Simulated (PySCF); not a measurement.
**Structure elucidation problem**

Molecular formula: C$_{6}$H$_{9}$NSi. Simulated spectra:

1H NMR (400 MHz, computed): δ 7.16 (m, 1H), 7.13 (m, 1H), 6.67 (m, 1H), 5.07 (m, 1H), 3.15 (m, 1H), 2.14 (m, 2H), 1.68 (m, 2H).

13C{1H} NMR (computed): δ 150.1 (CH2), 138.8 (CH), 130.3 (C), 22.8 (CH2, 2C), 19.5 (CH).

Calculated, not measured (PySCF): PBE0/pcSseg-1 with gauge-including orbitals, geometry from GFN2-xTB. Single conformer, no solvent, fast rotation and ring inversion assumed for equivalent nuclei, no relativistic terms.

Referencing at the same level of theory: 1H (31.72 ppm), 13C (186.93 ppm) vs TMS.

Choose the structure that fits.
A. C[SiH2][C@@H]1C=C[C@@H]1C#N
B. C=C(C#N)[C@@H]1[SiH2][C@@H]1C
C. [SiH3]Cc1ccncc1
D. C=C[Si@H]1C[C@@H](C#N)C1

## Answers

D. 

- The formula gives 4 degrees of unsaturation (1 ring in the answer).
- 5 carbon signals for 6 carbons: some carbons are equivalent by symmetry or fast rotation.
- Carbon types of the structure: 1 × C, 2 × CH, 3 × CH2, leaving 1 H on heteroatoms.
- δC 150.1: terminal =CH2 carbon; as expected for a trigonal carbon in a double bond.
- δC 138.8: alkene CH; an sp2 carbon of a C=C bond.
- δC 130.3: nitrile carbon; C≡N carbons fall here, among the sp2 signals but without a proton.
- δH 7.16, 7.13: hydrogen on a terminal =CH2 carbon; a vinylic proton, deshielded by the sp2 carbon and the C=C anisotropy.
- δH 6.67: hydrogen on an alkene CH; olefinic region.

The others: [SiH3]Cc1ccncc1 would give 4 carbon signals, not 5; C=C(C#N)[C@@H]1[SiH2][C@@H]1C would give 6 carbon signals, not 5; C[SiH2][C@@H]1C=C[C@@H]1C#N would give 6 carbon signals, not 5.

Shifts are as computed. Against solution values, carbons near 30 ppm lie about +3 ppm off and those near 130 ppm about +5 ppm. Of 1211 compounds with measured shifts, 218 miss one by over three times the rms of a fit or turn the order of signals round; such compounds aren't used in these exercises. No couplings were computed; multiplicities are counted from neighbouring protons, with m where these are inequivalent, close in shift, in a saturated or five-membered ring or joined by F or P, and br s for small geminal =CH2 splittings.

Timing: 4 timed runs behind this (PBE0/pcSseg-1 NMR shielding; inputs of 17 atoms) took 17 to 51 s of wall time each, on one thread of AMD EPYC 9B45 or Arm Neoverse N1 (where recorded). Some hosts were shared with other jobs.
